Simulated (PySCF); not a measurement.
Si(SMe)2Cl2, C₂H₆Cl₂S₂Si.
SMILES: `CS[Si](Cl)(Cl)SC`

The closed-shell ground state was solved at several levels (PySCF, density fitting, gas phase, non-relativistic). One conformer (not necessarily the lowest) at the PBE0-D3(BJ)/def2-SVP geometry, without solvent, vibrations or thermal averaging.

```json
{"level": "PBE0/def2-SVPD", "basis functions": "220", "total energy (Eh)": "-2084.8126", "HOMO (eV)": "-7.30", "LUMO (eV)": "-0.94", "gap (eV)": "6.36", "dipole (D)": "0.75"}
{"level": "B3LYP/pcSseg-1", "basis functions": "184", "total energy (Eh)": "-2086.2567", "HOMO (eV)": "-7.10", "LUMO (eV)": "-0.98", "gap (eV)": "6.12", "dipole (D)": "0.77"}
```

Task: What might PBE0/pcSseg-1 (184 basis functions) give for the same quantities?

Result: Total energy -2085.3708 Eh, HOMO -7.38 eV, LUMO -0.80 eV, gap 6.58 eV, dipole 0.87 D.

Task: Over all these levels, which gives the widest orbital gap and which the narrowest?

Result: PBE0/pcSseg-1 (global hybrid, 25 % exact exchange) has the widest, 6.58 eV, and B3LYP/pcSseg-1 (global hybrid, 20 % exact exchange) the narrowest, 6.12 eV. The two share the basis. From the narrowest to the widest the HOMO moves by -0.28 eV and the LUMO by +0.18 eV.

Task: How far do the dipole and the HOMO energy spread over the levels?

Result: The dipole runs from 0.75 to 0.87 D (mean 0.79 D) and the HOMO from -7.38 to -7.10 eV.

Wall time of the runs with 13 atoms in the input: B3LYP/pcSseg-1 NMR shielding, 22 s; PBE0/pcSseg-1 NMR shielding, 33 s; TDDFT PBE0/def2-SVPD, 1.9 min. They ran on one thread of Arm Neoverse V1. The times give a sense of scale, and aren't a controlled comparison. The hosts were shared, so the times are rough.
